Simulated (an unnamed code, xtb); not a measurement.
**C5H6BrFSi: 3 structures ranked**

3 gas-phase structures of C5H6BrFSi, from a drawn sample of its isomers (lower ones may exist). Each was relaxed with GFN2-xTB; where two conformers were screened, the lower at r2SCAN-D4/def2-SVP is listed:

A. `C=C=C=CC[Si@@H](F)Br`, a singlet
B. `C#C/C=C(\C)[Si@H](F)Br`, a singlet
C. `CC1=CC=C[Si@]1(F)Br`, a singlet

Question: Estimate their order in r2SCAN-D4/def2-SVP energy at these geometries, lowest first.

Answer: Calculated order at r2SCAN-D4/def2-SVP: C (0.0), B (38.0), A (41.6) kcal/mol.

Energies above the lowest of each column, in kcal/mol; the last columns are at PBE0-D3(BJ)/def2-SVP geometries:

```json
{"structure": "C", "GFN2-xTB": "0.0", "HF/STO-3G": "0.0", "r2SCAN-D4/def2-SVP": "0.0", "PBE0-D3(BJ)/def2-SVP": "0.0", "CCSD(T)/def2-SVP + ΔMP2/def2-TZVPP": "0.0"}
{"structure": "B", "GFN2-xTB": "17.2", "HF/STO-3G": "49.1", "r2SCAN-D4/def2-SVP": "38.0", "PBE0-D3(BJ)/def2-SVP": "40.7", "CCSD(T)/def2-SVP + ΔMP2/def2-TZVPP": "35.0"}
{"structure": "A", "GFN2-xTB": "25.4", "HF/STO-3G": "67.9", "r2SCAN-D4/def2-SVP": "41.6", "PBE0-D3(BJ)/def2-SVP": "45.9", "CCSD(T)/def2-SVP + ΔMP2/def2-TZVPP": "43.8"}
```

Every level run on C puts it lowest or level with the lowest. Flexible structures stand in one conformer each, not always the lowest. ΔMP2 is the change of the MP2 energy from the smaller to the larger basis.

Programs: unnamed code, xtb 6.7.1.

Wall time of the runs with 14 atoms in the input: unnamed code (15 runs), 0.32 to 79 s each. They ran on 4 threads of Arm Neoverse V1. The hosts were shared, and the unnamed code was a development build.
